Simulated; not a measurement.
Initial-state core-level shifts of neutral neptunium when its valence configuration changes from [Rn] 5f4 6d1 7s2. Calculated with a radial shooting solver on a logarithmic mesh with Libxc functionals: Dirac Kohn-Sham, PBE, spin-unpolarised, spherical densities, finite nucleus; open shells are shared between the two j in proportion to 2j + 1; Fermi nuclear charge, rms radius 5.7436 fm. Shifts are changes of the shell-averaged eigenvalues in eV (positive: less bound); the change of the density at the nucleus, which sets a Mossbauer isomer shift, is in e/bohr^3, on a base of 6.755e+06.

5f3 6d1 7s2 7p1: 1s -6.920; 2s -7.239; 2p -7.214; 6s -5.502; density at nucleus +204.4
5f2 6d1 7s2 7p2: 1s -14.619; 2s -15.334; 2p -15.276; 6s -11.264; density at nucleus +442.4
5f3 6d1 7p3: 1s -9.493; 2s -9.781; 2p -9.753; 6s -8.026; density at nucleus -182.6
5f5 7s2: 1s +3.729; 2s +3.937; 2p +3.918; 6s +2.700; density at nucleus -119.5
5f2 6d3 7s2: 1s -9.032; 2s -9.605; 2p -9.552; 6s -5.756; density at nucleus +296.6
5f4 6d2 7s1: 1s +0.731; 2s +0.781; 2p +0.781; 6s +0.843; density at nucleus -173.0
5f4 6d1 7p2: 1s -2.672; 2s -2.633; 2p -2.632; 6s -2.682; density at nucleus -313.4
5f5 6d0.5 7s1.5: 1s +3.946; 2s +4.173; 2p +4.155; 6s +2.993; density at nucleus -195.3
5f4 6d1.5 7s1.5: 1s +0.392; 2s +0.418; 2p +0.418; 6s +0.448; density at nucleus -89.2

Time and hardware: 10 timed runs behind this needed 0.2 to 0.39 s of wall time each (median 0.21 s), on one thread (processor not recorded).
